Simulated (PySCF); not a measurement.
Spectra and structures to be paired. Method: TDDFT B3LYP/def2-SVPD, vertical, gas phase, core orbitals frozen in the response (PySCF 2.14.0, density-fitted response routines). Geometries: GFN2-xTB; one conformer of each isolated species. Triplets are in the Tamm–Dancoff approximation.

A. `COC(=O)c1nnsc1Cl`
B. `C=C(C)[SiH2][Si@H]([SiH3])Cl`
C. `ClC[SiH]1[SiH2]CC[SiH2]1`
D. `[SiH3]/C=C(/Cl)[SiH2]C[SiH3]`
E. `C=CC[Si@H]([SiH3])[SiH2]Cl`

Lowest singlet levels (six at most, fewer where fewer were computed) with oscillator strengths:

1. 238 nm (f 0.006); 225 nm (f 0.045); 208 nm (f 0.057); 201 nm (f 0.130); 196 nm (f 0.054); 190 nm (f 0.074); T1 4.29 eV
2. 222 nm (f 0.200); 215 nm (f 0.001); 202 nm (f 0.001); 199 nm (f 0.004); 193 nm (f 0.030); 185 nm (f 0.002); T1 3.78 eV
3. 225 nm (f 0.003); 222 nm (f 0.004); 206 nm (f 0.044); 205 nm (f 0.016); 204 nm (f 0.020); 195 nm (f 0.062); T1 4.35 eV
4. 333 nm (f 0.001); 268 nm (f 0.000); 258 nm (f 0.002); 245 nm (f 0.064); 237 nm (f 0.062); 224 nm (f 0.000); T1 3.17 eV
5. 231 nm (f 0.013); 208 nm (f 0.015); 205 nm (f 0.109); 195 nm (f 0.001); 193 nm (f 0.006); 193 nm (f 0.008); T1 4.90 eV

Problem. Which spectrum belongs to which structure?

Solution. 1 = E, 2 = D, 3 = B, 4 = A, 5 = C.
- A: S1 at 3.72 eV, HOMO→LUMO (98%); Löwdin shares by element: HOMO nitrogen 69%, sulfur 13%, chlorine 7%; LUMO carbon 36% or more, sulfur 24%, nitrogen 13% or more (atoms not listed hold the other 27%); HOMO -7.49 and LUMO -2.53 eV; point group Cs, 2 of its 6 listed states under f = 0.0005.
- B: S1 at 5.52 eV, HOMO→LUMO (66%), HOMO-1→LUMO (31%); Löwdin shares by element: HOMO carbon 76%, silicon 5% or more (atoms not listed hold the other 19%); LUMO silicon 58%, chlorine 13% (atoms not listed hold the other 29%); HOMO -7.56 and LUMO -1.17 eV.
- C: S1 at 5.37 eV, HOMO→LUMO (90%), HOMO→LUMO+1 (9%); Löwdin shares by element: HOMO silicon 62%, carbon 8% or more (atoms not listed hold the other 29%); LUMO silicon 56%, hydrogen 6% or more (atoms not listed hold the other 37%); HOMO -7.33 and LUMO -1.00 eV.
- D: S1 at 5.58 eV, HOMO→LUMO (94%); Löwdin shares by element: HOMO carbon 53% or more, chlorine 30%, silicon 5% or more; LUMO carbon 58% or more, silicon 11% or more, chlorine 7% (atoms not listed hold the other 24%); HOMO -7.40 and LUMO -1.43 eV.
- E: S1 at 5.21 eV, HOMO→LUMO (98%); Löwdin shares by element: HOMO carbon 69%, silicon 10% or more (atoms not listed hold the other 21%); LUMO silicon 62%, chlorine 8% (atoms not listed hold the other 30%); HOMO -7.02 and LUMO -1.07 eV.
B and C have S1 within 0.15 eV of each other; their strongest listed levels stand at 6.35 eV (f 0.062) and 6.04 eV (f 0.109).
B and D have S1 within 0.07 eV of each other; their strongest listed levels stand at 6.35 eV (f 0.062) and 5.58 eV (f 0.200).

Time and hardware: 5 timed runs behind this (TDDFT B3LYP/def2-SVPD; inputs of 13 to 18 atoms) needed 59 s to 1.8 min of wall time each (median 1.7 min), on one thread of various Arm Neoverse and Intel Xeon processors. The hosts were shared with other jobs, which can slow a run.
